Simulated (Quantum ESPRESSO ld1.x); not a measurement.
Results of a calculation; reference values are marked as such.
The tellurium ion Te32+, 20 electrons, occupied as [Ar] 3d2.

Level of theory: non-relativistic Kohn-Sham, LDA (Slater exchange, VWN5 correlation), spin-polarised, spherical densities, point nucleus; open shells are filled with parallel spins first; relativity is left out, which matters for an element this heavy (ld1.x of Quantum ESPRESSO 7.5).

Energy parts (hartree):
total: -5874.2822
kinetic: 5872.4896
electron-nucleus: -12704.2812
Hartree: 1069.6948
exchange-correlation: -112.1854

Orbitals (lengths in bohr, moments of r in powers of bohr):
\begin{tabular}{lrrrrrr}
orbital & occ. & eigenvalue (hartree) & <r> & <1/r> & <r^4> & <r^2> \\ \hline
1s up & 1 & -1173.5740 & 0.02926 & 51.43 & 3.315e-06 & 0.001145 \\
1s down & 1 & -1173.5661 & 0.02926 & 51.43 & 3.315e-06 & 0.001145 \\
2s up & 1 & -223.5300 & 0.1251 & 11.88 & 0.0005649 & 0.01834 \\
2s down & 1 & -223.2428 & 0.1250 & 11.89 & 0.0005636 & 0.01832 \\
2p up & 3 & -213.7692 & 0.1065 & 11.87 & 0.0003662 & 0.01376 \\
2p down & 3 & -213.5551 & 0.1064 & 11.88 & 0.0003649 & 0.01373 \\
3s up & 1 & -80.8963 & 0.3100 & 4.710 & 0.01743 & 0.1092 \\
3s down & 1 & -80.6201 & 0.3105 & 4.699 & 0.01755 & 0.1095 \\
3p up & 3 & -77.1571 & 0.2966 & 4.660 & 0.01563 & 0.1014 \\
3p down & 3 & -76.8618 & 0.2972 & 4.648 & 0.01575 & 0.1017 \\
3d up & 2 & -70.9630 & 0.2606 & 4.548 & 0.01040 & 0.07864 \\
3d down & 0 & -70.5925 & 0.2612 & 4.541 & 0.01052 & 0.07903 \\
\end{tabular}

The highest occupied level is 3d up at -1931.0 eV. For comparison, the ionisation energy in NIST's Atomic Spectra Database is 1979 eV (theoretical). In exact Kohn-Sham theory the highest level is minus the ionisation energy, but local and semilocal functionals leave it too shallow, through self-interaction and a potential that decays too fast; potentials with the right tail come closer. Summed over all electrons, <r^2> = 1.107 bohr^2, which gives a Langevin (diamagnetic) susceptibility term of -0.877 x 10^-6 cm^3/mol.

The run behind this took 0.69 s of wall time on one thread (processor not recorded).
